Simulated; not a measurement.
A set of 12 reactions (hydrogenolysis), with CCSD(T)/CBS values in kJ/mol:

```csv
reaction,ΔE
`C[NH][Al]([F])[Br]` + H₂ → `C[NH][AlH][F]` + HBr,142.2
`C/N=C(\C)S` + H₂ → `C/N=C/S` + CH₄,-51.9
`N[CH2][GaH][SiH3]` + H₂ → `[CH3][GaH][SiH3]` + NH₃,-115.2
`CBC(C)C` + H₂ → `BC(C)C` + CH₄,-16.6
`O=CCBCl` + H₂ → `CBCl` + `C=O`,-31.0
`F[Si]Br` + H₂ → `[SiH]Br` + H–F,162.8
`C[NH][Al]([F])[Br]` + H₂ → `[F][AlH][Br]` + CH₃NH₂,73.5
`O[CH2][SnH3]` + H₂ → `[SnH4]` + CH₃OH,-50.6
`C[O][InH][O]C` + H₂ → `C[O][InH2]` + CH₃OH,11.4
`NC(=S)[O][AlH2]` + H₂ → `[AlH2][O]C=S` + NH₃,-14.2
`CC(N)CN` + H₂ → `CCCN` + NH₃,-79.6
`B[SiH2][SiH2][SiH3]` + H₂ → `[SiH3][SiH2][SiH3]` + BH₃,-27.0
```

Program: an electronic-structure code. Geometries: PBE0-D4/def2-TZVP. ΔE: electronic, gas phase. CBS: MP2 limit from def2 TZ/QZ plus the TZ coupled-cluster correction, frozen cores. This one scheme is used for every species. Double bonds are as drawn, so ΔE can hold a change between cis and trans. Functionals use def2-TZVPP. B3LYP here is the variant with VWN-RPA as its local correlation; programs differ in this. def2 core potentials past Kr. For Br, Ga, In, Sn outer-core shells are correlated without core-valence functions, which leaves a few kJ/mol of doubt a bond. Scalar relativity is left out up to krypton. Each species was taken in one conformer, which may not be the lowest.

(1) Give the mean, mean absolute and largest difference (level minus CCSD(T)/CBS, kJ/mol) for: r2SCAN-D4, PBE0-D4, B3LYP-D4, B2PLYP, PBE, r2SCAN, PBE0, B3LYP, HF/def2-TZVPP, MP2/def2-TZVPP, SCS-MP2/def2-TZVPP, CCSD/def2-TZVPP, MP2/def2-QZVPP, SCS-MP2/def2-QZVPP. (Best estimate.)

The largest T1 diagnostic in the set is 0.018, for `[AlH2][O]C=S` (customary mark 0.02).

CCSD(T)/CBS is a level of theory with its own doubt, and the functionals carry their triple-zeta basis error, so these figures describe this set and don't rank the functionals.

## Answers

(1) The calculation gave: 
| level | mean | mean absolute | largest |
| --- | --- | --- | --- |
| r2SCAN-D4 | 4.4 | 5.5 | 17.8 |
| PBE0-D4 | -0.8 | 5.3 | -15.6 |
| B3LYP-D4 | -0.3 | 4.0 | 10.6 |
| B2PLYP | -4.5 | 5.9 | -9.5 |
| PBE | -1.7 | 6.2 | -12.1 |
| r2SCAN | 2.9 | 5.1 | 16.3 |
| PBE0 | -5.4 | 7.3 | -20.2 |
| B3LYP | -8.7 | 9.9 | -16.2 |
| HF/def2-TZVPP | -20.6 | 20.6 | -37.4 |
| MP2/def2-TZVPP | 2.8 | 3.4 | 7.4 |
| SCS-MP2/def2-TZVPP | -2.4 | 3.1 | -10.6 |
| CCSD/def2-TZVPP | -6.8 | 6.8 | -12.6 |
| MP2/def2-QZVPP | 4.3 | 4.5 | 7.8 |
| SCS-MP2/def2-QZVPP | -1.0 | 2.5 | -9.2 |

Wall times of runs on species here (2 to 16 atoms): PBE0-D4/def2-TZVPP single point (32 runs), 0.05 to 16 s each on 2 to 4 threads; r2SCAN-D4/def2-TZVPP single point (32 runs), 0.2 to 15 s each on 2 to 4 threads; CCSD(T)/def2-TZVPP single point (32 runs), 0.1 s to 6.9 min each on 2 to 4 threads, plus one NVIDIA H100 GPU for one of the runs; PBE0-D4/def2-TZVP vibrational analysis (28 runs), 0.15 s to 5.3 min each on 2 to 4 threads, plus one NVIDIA H100 GPU for one of the runs. They ran on various AMD EPYC, Arm Neoverse and Intel Xeon processors (where recorded). Some hosts and some GPUs were shared with other jobs. The program was a development build.
